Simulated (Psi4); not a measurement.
Input for Psi4:
```
memory 2 GB

molecule {
0 1
C    -1.02555045    0.51141695    0.04925011
Cl    0.46670147   -0.16319083   -0.01323040
H    -1.78062225   -0.29425759   -0.07058381
}

set {
  basis def2-svp
  puream true
}

energy('ccsd')
print_variables()
```

Give the MP2/def2-SVP correlation energy that Psi4 also prints in this CCSD run.

-0.2563 Eh

What total energy does CCSD/def2-SVP give?

-497.9217 Eh
